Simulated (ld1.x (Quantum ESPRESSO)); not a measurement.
# Transferability test, PAW potential for nickel (Ni)

nickel (Ni), PAW, made with ld1.x (Quantum ESPRESSO) 7.5 (revPBE, scalar-relativistic). Core [Ne], reference 3s2 3p6 3d8 4s2 4p0. Waves: 3s (bound): rcut 1.00, rcutus 1.10 bohr; 4s (bound): rcut 1.00, rcutus 1.10 bohr; 3p (bound): rcut 1.10, rcutus 1.35 bohr; 4p (bound, empty): rcut 1.10, rcutus 1.35 bohr; 3d (bound): rcut 1.00, rcutus 1.25 bohr; 3d channel at 4.25 Ry: rcut 1.00, rcutus 1.25 bohr. Local part: all-electron potential smoothed inside 1.00 bohr (lloc = -1). Core correction: Bessel-smoothed model core, default radius (core density twice the valence density). Augmentation charge: BESSEL, radius 0.75 bohr.

Energies are relative to the spin-unpolarised reference configuration 3s2 3p6 3d8 4s2 4p0; without spin polarisation the order of configurations can differ from experiment. Not all tests gave a result: test run stopped at test 7 of 7 (negative rho), 1 before it not solved. Left out of the table: 3s2 3p6 3d6 4s0 4p0 (solver errors, printed error -3085 eV).

Its overlap operator is not positive definite in a basis up to 400 Ry (lowest eigenvalue p -2.58), so the file is unfit for use: the generalised eigenproblem breaks down once the basis is large enough, and its test numbers describe a broken file.

| valence configuration | charge | ΔE all-electron (eV) | error AE − PS (meV) |
| --- | --- | --- | --- |
| 3s2 3p6 3d8 4s1 4p0 | +1 | 9.220 | -0.3 |
| 3s2 3p6 3d8 4s0 4p0 | +2 | 26.401 | +1.7 |
| 3s2 3p6 3d7 4s0 4p0 | +3 | 63.750 | -3.1 |
| 3s2 3p6 3d7 4s2 4p0 | +1 | 16.056 | +0.1 |
| 3s2 3p5 3d8 4s2 4p0 | +1 | 79.511 | -31 |

The ghost test of this file was not conclusive.

Run time: the calculation behind this needed 2.8 s of wall time on one thread (processor not recorded).
